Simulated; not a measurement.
## Nudged elastic band run: C3H8BClO

Input:

```yaml
crystal:
  periodic: [false, false, false]
  atoms:
    - { symbol: B, position_ang: [0.42289, -0.412844, -1.369889] }
    - { symbol: C, position_ang: [-0.336094, -0.645277, 0.008277] }
    - { symbol: C, position_ang: [0.189269, -1.556928, 1.116089] }
    - { symbol: Cl, position_ang: [-0.150045, -0.875469, 2.820379] }
    - { symbol: O, position_ang: [0.569968, 0.608707, -0.124044] }
    - { symbol: C, position_ang: [-0.252745, 1.867113, -0.202287] }
    - { symbol: H, position_ang: [-0.18645, 0.032251, -2.271417] }
    - { symbol: H, position_ang: [1.445417, -0.963173, -1.554052] }
    - { symbol: H, position_ang: [-1.399476, -0.354795, 0.144981] }
    - { symbol: H, position_ang: [1.288717, -1.699485, 1.042862] }
    - { symbol: H, position_ang: [-0.32106, -2.544651, 1.063454] }
    - { symbol: H, position_ang: [-0.608902, 2.106106, 0.82506] }
    - { symbol: H, position_ang: [-1.109744, 1.749124, -0.901938] }
    - { symbol: H, position_ang: [0.435355, 2.66022, -0.568575] }
basis:
  gaussian: { orbitals: STO-3G }
hamiltonian:
  xc: pbe
  dispersion: d4
neb:
  order_check: false
  images: 9
  f_tol: 0.03
  max_iterations: 30
  final_atoms:
    - { symbol: B, position_ang: [-0.23035791, -0.71463947, -1.26123342] }
    - { symbol: C, position_ang: [0.05994728, -0.35629165, 0.21889353] }
    - { symbol: C, position_ang: [0.32999245, -1.43901755, 1.29221736] }
    - { symbol: Cl, position_ang: [0.63761184, -0.80293963, 2.99713107] }
    - { symbol: O, position_ang: [0.12264072, 0.8855898, 0.78637327] }
    - { symbol: C, position_ang: [-0.12896191, 1.99408716, -0.19970607] }
    - { symbol: H, position_ang: [0.57510582, -0.11490015, -1.91089305] }
    - { symbol: H, position_ang: [-1.28376087, -0.20787038, -1.51785433] }
    - { symbol: H, position_ang: [-0.20897926, -1.87778324, -1.42413008] }
    - { symbol: H, position_ang: [1.22007359, -2.03281621, 0.97744008] }
    - { symbol: H, position_ang: [-0.54928953, -2.12381273, 1.3298967] }
    - { symbol: H, position_ang: [-1.13905628, 1.87069479, -0.65036591] }
    - { symbol: H, position_ang: [0.64011528, 1.96062202, -1.00344007] }
    - { symbol: H, position_ang: [-0.05798121, 2.92997624, 0.39457091] }
  initial_path:
    images:
      - { positions_ang: [[0.42289, -0.412844, -1.369889], [-0.336094, -0.645277, 0.008277], [0.189269, -1.556928, 1.116089], [-0.150045, -0.875469, 2.820379], [0.569968, 0.608707, -0.124044], [-0.252745, 1.867113, -0.202287], [-0.18645, 0.032251, -2.271417], [1.445417, -0.963173, -1.554052], [-1.399476, -0.354795, 0.144981], [1.288717, -1.699485, 1.042862], [-0.32106, -2.544651, 1.063454], [-0.608902, 2.106106, 0.82506], [-1.109744, 1.749124, -0.901938], [0.435355, 2.66022, -0.568575]] }
      - { positions_ang: [[0.36775518, -0.50072062, -1.38131182], [-0.30457252, -0.56571436, 0.01367366], [0.20098388, -1.49989121, 1.10464514], [-0.12647073, -0.84216289, 2.79886247], [0.56730005, 0.67649865, -0.05709722], [-0.25531133, 1.91291858, -0.16093326], [0.01687147, -0.01627465, -2.25275058], [1.08185987, -1.12879345, -1.60419646], [-1.24103179, -0.59563904, 0.03393024], [1.3072706, -1.64733354, 1.03934135], [-0.30639097, -2.48455792, 1.03688814], [-0.69549775, 2.11530483, 0.8193792], [-1.04028599, 1.81727279, -0.92685808], [0.41462003, 2.72999183, -0.43467279]] }
      - { positions_ang: [[0.31262035, -0.58859724, -1.39273463], [-0.27305103, -0.48615173, 0.01907032], [0.21269876, -1.44285443, 1.09320128], [-0.10289645, -0.80885679, 2.77734594], [0.56463209, 0.7442903, 0.00984955], [-0.25787766, 1.95872416, -0.11957951], [0.22019294, -0.06480029, -2.23408415], [0.71830275, -1.2944139, -1.65434093], [-1.08258758, -0.83648308, -0.07712052], [1.32582421, -1.59518207, 1.03582071], [-0.29172194, -2.42446483, 1.01032228], [-0.78209351, 2.12450366, 0.81369841], [-0.97082798, 1.88542158, -0.95177816], [0.39388505, 2.79976367, -0.30077058]] }
      - { positions_ang: [[0.25748553, -0.67647387, -1.40415745], [-0.24152955, -0.40658909, 0.02446697], [0.22441364, -1.38581764, 1.08175742], [-0.07932218, -0.77555068, 2.75582941], [0.56196414, 0.81208195, 0.07679633], [-0.26044399, 2.00452973, -0.07822577], [0.42351442, -0.11332594, -2.21541773], [0.35474562, -1.46003435, -1.70448539], [-0.92414337, -1.07732713, -0.18817127], [1.34437781, -1.54303061, 1.03230006], [-0.27705291, -2.36437175, 0.98375643], [-0.86868926, 2.13370248, 0.80801761], [-0.90136997, 1.95357038, -0.97669825], [0.37315008, 2.8695355, -0.16686837]] }
      - { positions_ang: [[0.2023507, -0.76435049, -1.41558026], [-0.21000806, -0.32702646, 0.02986363], [0.23612852, -1.32878086, 1.07031355], [-0.0557479, -0.74224457, 2.73431288], [0.55929619, 0.8798736, 0.14374311], [-0.26301032, 2.05033531, -0.03687203], [0.62683589, -0.16185158, -2.19675131], [-0.00881151, -1.62565479, -1.75462985], [-0.76569916, -1.31817117, -0.29922203], [1.36293142, -1.49087914, 1.02877942], [-0.26238388, -2.30427867, 0.95719057], [-0.95528502, 2.14290131, 0.80233681], [-0.83191196, 2.02171917, -1.00161833], [0.3524151, 2.93930733, -0.03296615]] }
      - { positions_ang: [[0.14721588, -0.85222711, -1.42700308], [-0.17848658, -0.24746382, 0.03526029], [0.2478434, -1.27174407, 1.05886969], [-0.03217363, -0.70893847, 2.71279634], [0.55662823, 0.94766525, 0.21068989], [-0.26557665, 2.09614089, 0.00448171], [0.83015736, -0.21037723, -2.17808488], [-0.37236863, -1.79127524, -1.80477432], [-0.60725496, -1.55901521, -0.41027279], [1.38148502, -1.43872768, 1.02525877], [-0.24771485, -2.24418558, 0.93062471], [-1.04188077, 2.15210014, 0.79665601], [-0.76245395, 2.08986796, -1.02653841], [0.33168013, 3.00907916, 0.10093606]] }
      - { positions_ang: [[0.07170112, -0.82470958, -1.39384915], [-0.13079981, -0.26922939, 0.07198694], [0.26427321, -1.30519877, 1.10553923], [0.10178346, -0.7277387, 2.76966329], [0.46983073, 0.93525016, 0.32582656], [-0.2382537, 2.07573015, -0.03635584], [0.77914705, -0.19128181, -2.12464652], [-0.55464708, -1.47459427, -1.74739032], [-0.52759982, -1.62276882, -0.61304425], [1.34920273, -1.55754538, 1.01569503], [-0.30802979, -2.22011101, 1.01047911], [-1.06131588, 2.09581907, 0.50725163], [-0.4819401, 2.06401877, -1.02191874], [0.25374786, 2.99325858, 0.15966303]] }
      - { positions_ang: [[-0.00381363, -0.79719205, -1.36069521], [-0.08311304, -0.29099495, 0.10871359], [0.28070302, -1.33865346, 1.15220876], [0.23574056, -0.74653893, 2.82653024], [0.38303323, 0.92283507, 0.44096324], [-0.21093076, 2.0553194, -0.0771934], [0.72813674, -0.1721864, -2.07120815], [-0.73692553, -1.1579133, -1.69000632], [-0.44794468, -1.68652242, -0.8158157], [1.31692045, -1.67636309, 1.0061313], [-0.36834472, -2.19603644, 1.09033351], [-1.08075098, 2.039538, 0.21784724], [-0.20142626, 2.03816959, -1.01729908], [0.17581559, 2.977438, 0.21839]] }
      - { positions_ang: [[-0.07932839, -0.76967453, -1.32754128], [-0.03542626, -0.31276052, 0.14544024], [0.29713283, -1.37210816, 1.1988783], [0.36969765, -0.76533916, 2.88339718], [0.29623572, 0.91041998, 0.55609992], [-0.18360781, 2.03490865, -0.11803096], [0.67712643, -0.15309098, -2.01776978], [-0.91920397, -0.84123233, -1.63262233], [-0.36828954, -1.75027603, -1.01858716], [1.28463816, -1.7951808, 0.99656756], [-0.42865966, -2.17196187, 1.1701879], [-1.10018608, 1.98325693, -0.07155714], [0.07908759, 2.0123204, -1.01267941], [0.09788332, 2.96161741, 0.27711697]] }
      - { positions_ang: [[-0.15484315, -0.742157, -1.29438735], [0.01226051, -0.33452608, 0.18216688], [0.31356264, -1.40556285, 1.24554783], [0.50365474, -0.7841394, 2.94026413], [0.20943822, 0.89800489, 0.6712366], [-0.15628486, 2.01449791, -0.15886851], [0.62611613, -0.13399557, -1.96433142], [-1.10148242, -0.52455136, -1.57523833], [-0.2886344, -1.81402963, -1.22135862], [1.25235588, -1.9139985, 0.98700382], [-0.48897459, -2.1478873, 1.2500423], [-1.11962118, 1.92697586, -0.36096153], [0.35960143, 1.98647121, -1.00805974], [0.01995106, 2.94579683, 0.33584394]] }
      - { positions_ang: [[-0.23035791, -0.71463947, -1.26123342], [0.05994728, -0.35629165, 0.21889353], [0.32999245, -1.43901755, 1.29221736], [0.63761184, -0.80293963, 2.99713107], [0.12264072, 0.8855898, 0.78637327], [-0.12896191, 1.99408716, -0.19970607], [0.57510582, -0.11490015, -1.91089305], [-1.28376087, -0.20787038, -1.51785433], [-0.20897926, -1.87778324, -1.42413008], [1.22007359, -2.03281621, 0.97744008], [-0.54928953, -2.12381273, 1.3298967], [-1.13905628, 1.87069479, -0.65036591], [0.64011528, 1.96062202, -1.00344007], [-0.05798121, 2.92997624, 0.39457091]] }
```

Command:

```bash
$ dft run input.yaml --threads 1 --pin off --max-ram 2048MiB --backend cpu --events-out ev --progress --plain --runs-dir out
```

Output, in part (warnings, iteration lines):

```
NEB end point (image 0): max|allowed force component| = 1.219e-2 eV/Å (the criterion of neb.relax_end_points is 1.000e-2)
NEB end point (image 10): max|allowed force component| = 1.509e-2 eV/Å (the criterion of neb.relax_end_points is 1.000e-2)
NEB iter   1: max|band force component| = 2.267e1 eV/Å  barrier→ = 10.0395 eV  barrier← = 8.9563 eV  Δτ_max = 0.2000 Å  (268 SCF iters)
NEB iter   2: max|band force component| = 5.194e0 eV/Å  barrier→ = 6.1419 eV  barrier← = 5.0586 eV  Δτ_max = 0.2000 Å  (258 SCF iters)
NEB iter   3: max|band force component| = 2.908e0 eV/Å  barrier→ = 5.4886 eV  barrier← = 4.4054 eV  Δτ_max = 0.2000 Å  (253 SCF iters)
NEB iter   4: max|band force component| = 1.792e0 eV/Å  barrier→ = 5.0333 eV  barrier← = 3.9500 eV  Δτ_max = 0.1990 Å  (246 SCF iters)
NEB iter   5: max|band force component| = 1.128e0 eV/Å  barrier→ = 4.2884 eV  barrier← = 3.2052 eV  Δτ_max = 0.2000 Å  (246 SCF iters)
NEB iter   6: max|band force component| = 7.056e-1 eV/Å  barrier→ = 3.9034 eV  barrier← = 2.8201 eV  Δτ_max = 0.2000 Å  (245 SCF iters)
NEB iter   7: max|band force component| = 6.737e-1 eV/Å  barrier→ = 3.9005 eV  barrier← = 2.8172 eV  Δτ_max = 0.1991 Å  (251 SCF iters)
NEB iter   8: max|band force component| = 1.260e0 eV/Å  barrier→ = 4.0225 eV  barrier← = 2.9393 eV  Δτ_max = 0.1001 Å  (252 SCF iters)
NEB iter   9: max|band force component| = 5.962e-1 eV/Å  barrier→ = 4.0600 eV  barrier← = 2.9768 eV  Δτ_max = 0.1979 Å  (242 SCF iters)
NEB iter  10: max|band force component| = 7.762e-1 eV/Å  barrier→ = 4.4665 eV  barrier← = 3.3832 eV  Δτ_max = 0.0998 Å  (247 SCF iters)
NEB iter  11: max|band force component| = 2.601e0 eV/Å  barrier→ = 4.7656 eV  barrier← = 3.6823 eV  CI = image 6  Δτ_max = 0.1983 Å  (239 SCF iters)
NEB iter  12: max|band force component| = 2.592e0 eV/Å  barrier→ = 4.6012 eV  barrier← = 3.5180 eV  CI = image 6  Δτ_max = 0.1994 Å  (249 SCF iters)
NEB iter  13: max|band force component| = 2.502e0 eV/Å  barrier→ = 5.3866 eV  barrier← = 4.3034 eV  CI = image 6  Δτ_max = 0.1995 Å  (251 SCF iters)
NEB iter  14: max|band force component| = 1.549e0 eV/Å  barrier→ = 5.0512 eV  barrier← = 3.9680 eV  CI = image 6  Δτ_max = 0.1995 Å  (249 SCF iters)
NEB iter  15: max|band force component| = 1.015e0 eV/Å  barrier→ = 5.1528 eV  barrier← = 4.0695 eV  CI = image 6  Δτ_max = 0.1903 Å  (251 SCF iters)
NEB iter  16: max|band force component| = 1.171e0 eV/Å  barrier→ = 5.0790 eV  barrier← = 3.9957 eV  CI = image 6  Δτ_max = 0.0970 Å  (249 SCF iters)
NEB iter  17: max|band force component| = 1.417e0 eV/Å  barrier→ = 4.9340 eV  barrier← = 3.8507 eV  CI = image 6  Δτ_max = 0.1942 Å  (246 SCF iters)
NEB iter  18: max|band force component| = 2.282e0 eV/Å  barrier→ = 4.7549 eV  barrier← = 3.6716 eV  CI = image 6  Δτ_max = 0.1930 Å  (243 SCF iters)
NEB iter  19: max|band force component| = 1.602e0 eV/Å  barrier→ = 4.6106 eV  barrier← = 3.5274 eV  CI = image 6  Δτ_max = 0.1999 Å  (240 SCF iters)
NEB iter  20: max|band force component| = 6.942e-1 eV/Å  barrier→ = 4.4676 eV  barrier← = 3.3844 eV  CI = image 6  Δτ_max = 0.1992 Å  (240 SCF iters)
NEB iter  21: max|band force component| = 2.145e0 eV/Å  barrier→ = 4.3963 eV  barrier← = 3.3131 eV  CI = image 6  Δτ_max = 0.0996 Å  (249 SCF iters)
NEB iter  22: max|band force component| = 6.111e-1 eV/Å  barrier→ = 4.2710 eV  barrier← = 3.1878 eV  CI = image 6  Δτ_max = 0.1990 Å  (240 SCF iters)
NEB iter  23: max|band force component| = 6.832e-1 eV/Å  barrier→ = 4.2328 eV  barrier← = 3.1496 eV  CI = image 6  Δτ_max = 0.1013 Å  (248 SCF iters)
NEB iter  24: max|band force component| = 3.848e-1 eV/Å  barrier→ = 4.1999 eV  barrier← = 3.1167 eV  CI = image 6  Δτ_max = 0.1005 Å  (245 SCF iters)
NEB iter  25: max|band force component| = 5.546e-1 eV/Å  barrier→ = 4.1772 eV  barrier← = 3.0939 eV  CI = image 6  Δτ_max = 0.0500 Å  (245 SCF iters)
NEB iter  26: max|band force component| = 3.443e-1 eV/Å  barrier→ = 4.1660 eV  barrier← = 3.0827 eV  CI = image 6  Δτ_max = 0.1004 Å  (236 SCF iters)
NEB iter  27: max|band force component| = 3.332e-1 eV/Å  barrier→ = 4.1516 eV  barrier← = 3.0684 eV  CI = image 6  Δτ_max = 0.1000 Å  (233 SCF iters)
NEB iter  28: max|band force component| = 2.881e-1 eV/Å  barrier→ = 4.1365 eV  barrier← = 3.0533 eV  CI = image 6  Δτ_max = 0.1001 Å  (225 SCF iters)
NEB iter  29: max|band force component| = 2.225e-1 eV/Å  barrier→ = 4.1235 eV  barrier← = 3.0403 eV  CI = image 6  Δτ_max = 0.1000 Å  (230 SCF iters)
NEB iter  30: max|band force component| = 3.109e-1 eV/Å  barrier→ = 4.1117 eV  barrier← = 3.0285 eV  CI = image 6  Δτ_max = 0.0501 Å  (232 SCF iters)
Error: NEB band did not converge after 30 iterations: max|band force component| = 3.11e-1 eV/Å (threshold 3.0e-2); raise `neb.max_iterations` in a new run, which can start from the last band evaluated (`neb.initial_path`, with `crystal.atoms` and `neb.final_atoms` set to its first and last images), …
```

It did not converge within its limit. The band didn't meet its force threshold, so its energies are provisional: the largest band force was still 0.31 eV/Å, and over the last iterations the top moved between 4.11 and 4.14 eV. Neighbouring images lie up to 1.6 Å apart, so the band is torn or far too coarse. The orbitals stay closed-shell, which can raise the energy where a bond breaks towards radicals; this wasn't checked here. Limits of this set-up: minimal basis.

Final band (atoms are numbered from 1 in the order of the input):

```tsv
image	path coordinate (Å)	energy (kcal/mol)	B1–O5 (Å)	C2–H9 (Å)	B1–H9 (Å)
0	0.00	0.0	1.62	1.11	2.37
1	1.62	2.0	1.62	1.11	2.37
2	3.25	9.2	1.72	1.10	2.38
3	4.87	33.6	2.71	1.15	2.05
4	6.50	27.2	2.65	2.08	1.21
5	8.12	58.1	2.73	2.21	1.28
6	9.74	94.8	2.50	3.05	2.57
7	11.12	71.7	2.73	2.31	1.34
8	12.50	27.4	2.65	2.21	1.19
9	13.87	25.9	2.64	2.24	1.18
10	15.25	25.0	2.62	2.26	1.17
```

Time of the run: 22 min on 1 thread of Arm Neoverse N1 (shared host), peak memory 0.11 GiB.
